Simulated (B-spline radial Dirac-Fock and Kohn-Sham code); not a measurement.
The computed values come from a B-spline atomic structure program: Dirac-Fock (average of configuration) total-energy differences with a finite nucleus, the Breit interaction including its frequency dependence, and self-energy and vacuum-polarisation corrections. Correlation energy is missing from these numbers.

**Question.** Identify the element and charge state from the binding energies below (tabulated ground configuration; the least bound level is included).

```csv
level,binding energy (eV)
1s,161773.8
2p1/2,31916.1
2p3/2,24440.1
4f5/2,1749.6
5p1/2,1396.6
5p3/2,1236.9
5d,1072.3
```

**Answer.** Db³³⁺: Z = 105 with 72 electrons, [Xe] 4f14 5d4. The hydrogen-like estimate √(E/Ry) = 109.0 for the K level lies 4.0 above Z (screening lowers it, relativity raises it); the outermost level, at 1072.3 eV, fixes the charge.

**Question.** An atom or ion in its tabulated ground configuration has these computed binding energies (the last is its least bound level). Which is it?

```
level  binding energy (eV)
2p3/2               9615.4
   3s               3598.7
3p1/2               3392.0
3p3/2               3204.7
3d3/2               2865.1
   4s               1673.3
   4p               1559.0
```

**Answer.** Ho³⁶⁺: Z = 67 with 31 electrons, [Ar] 3d10 4s2 4p1.

**Question.** Identify the element and charge state from the binding energies below (tabulated ground configuration; the least bound level is included).

```
level  binding energy (eV)
   1s              61199.8
   2s              11898.2
2p3/2              10426.3
3p1/2               3778.7
3p3/2               3561.4
3d5/2               3162.4
   4s               1889.2
```

**Answer.** Tm³⁹⁺: Z = 69 with 30 electrons, [Ar] 3d10 4s2. The hydrogen-like estimate √(E/Ry) = 67.1 for the K level lies 1.9 below Z (screening lowers it, relativity raises it); the outermost level, at 1889.2 eV, fixes the charge.

**Question.** An atom or ion in its tabulated ground configuration has these computed binding energies (the last is its least bound level). Which is it?

```csv
level,binding energy (eV)
L1,21697.2
M2,6483.1
M4,5191.0
M5,5038.2
N2,2750.4
N3,2523.1
"N6,7",1945.6
```

**Answer.** Ac⁴²⁺: Z = 89 with 47 electrons, [Kr] 4d10 4f1.
